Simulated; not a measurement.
Results of a calculation; reference values are marked as such.
Species: Pa+. Configuration: [Rn] 5f1 6d1 7s2 (not the ground configuration). Level of theory: Dirac Kohn-Sham, BLYP, spin-unpolarised, spherical densities, point nucleus; open shells fill j = l - 1/2 first (a radial shooting solver on a logarithmic mesh with Libxc functionals).

Radial electron density D(r) = 4 pi r^2 rho(r):

r (bohr)  D(r) (e/bohr)
0.002288          59.70
0.002663          69.93
0.003125          81.62
0.003667          93.89
0.004304          106.2
0.00501           117.3
0.00588           127.5
0.0069            135.2
0.008097          139.6
0.009426          140.3
0.01106           137.4
0.01298           132.1
0.01523           126.3
0.01773           123.2
0.02081           125.0
0.02442           133.7
0.02866           148.0
0.03336           163.0
0.03915           174.0
0.04595           174.6
0.05392           164.2
0.06277           150.2
0.07366           141.6
0.08644           146.7
0.1014            161.3
0.1181            170.1
0.1386            160.2
0.1626            133.1
0.1908            108.7
0.2222            104.4
0.2607            115.8
0.306             121.3
0.3591            105.6
0.418             77.77
0.4905            52.98
0.5756            41.48
0.6755            37.42
0.7864            32.49
0.9229            24.55
1.083             17.17
1.271             12.49
1.48              9.812
1.736             7.425
2.038             5.106
2.391             3.250
2.784             2.121
3.267             1.417
3.833            0.9314
4.498            0.5386
5.237            0.2636
6.146           0.09588
7.212           0.02548
8.463          0.004746
9.853         0.0006640

D(r) has 4 maxima, at r = 0.00898, 0.0428, 0.119, 0.296 bohr, and minima at 0.0183, 0.0755, 0.212 bohr, inside which lie 2.06, 10.91, 30.10 electrons.

The calculation behind this needed 0.3 s on one thread (processor not recorded).
